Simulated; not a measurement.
Results of a calculation; reference values are marked as such.
Question: Species: Bh+. Configuration: [Rn] 5f14 6d4 7s2 (the NIST ground configuration). Code: a radial shooting solver on a logarithmic mesh with Libxc functionals. Model: scalar-relativistic Kohn-Sham, PBEsol, spin-polarised, spherical densities, finite nucleus; open shells are filled with parallel spins first (spin-orbit coupling, left out, can overturn this in heavy ions); Fermi nuclear charge, rms radius 5.97 fm (estimated from 0.836 A^(1/3) + 0.57 fm). Some entries of the table are withheld. Estimate them.

orbital,occ.,eigenvalue (eV),<1/r> (bohr^-1),r(max) (bohr)
1s down,1,-169820.9,166.8,0.005942
1s up,1,-169820.9,166.8,0.005942
2s up,1,-33815.95,39.40,0.03749
2s down,1,-33815.86,39.40,0.03749
2p up,3,-26216.95,29.46,0.03390
2p down,3,-26216.86,29.46,0.03390
3s up,1,-8946.427,14.21,0.1077
3s down,1,-8946.393,14.21,0.1077
3p up,3,-6903.684,11.50,0.1147
3p down,3,-6903.649,11.50,0.1147
3d up,5,-5537.547,10.43,0.09467
3d down,5,-5537.482,10.43,0.09467
4s up,1,-2488.654,6.228,0.2386
4s down,1,-2488.577,6.228,0.2386
4p up,3,-1826.125,5.190,0.2633
4p down,3,-1826.054,5.190,0.2633
4d up,5,-1305.734,4.661,0.2658
4d down,5,-1305.649,4.661,0.2658
4f up,7,-803.9332,4.313,0.2250
4f down,7,-803.8535,4.313,0.2250
5s up,1,-617.3009,2.928,0.4789
5s down,1,-617.1183,2.928,0.4789
5p up,3,-399.8328,2.434,0.5430
5p down,3,-399.6738,2.434,0.5430
5d up,5,-214.9851,2.064,0.6002
5d down,5,-214.8233,2.064,0.6003
6s up,1,-107.4202,1.279,0.9758
6s down,1,-106.5175,1.287,0.9735
6p up,3,-53.9008,0.9782,1.190
6p down,3,-52.1443,0.9890,1.183
5f up,7,-45.8195,1.572,(1)
5f down,7,-45.3746,1.580,(2)
7s up,1,-15.7584,0.4765,2.340
6d up,4,(3),0.6291,1.638
7s down,1,-13.7793,0.4582,2.385
6d down,0,(4),0.6215,1.624

Answer: 
(1) 5f up r(max) (bohr): 0.6864
(2) 5f down r(max) (bohr): 0.6859
(3) 6d up eigenvalue (eV): -13.9645
(4) 6d down eigenvalue (eV): -11.6069

Run time: the calculation behind this took 0.37 s (wall time) on one thread (processor not recorded).
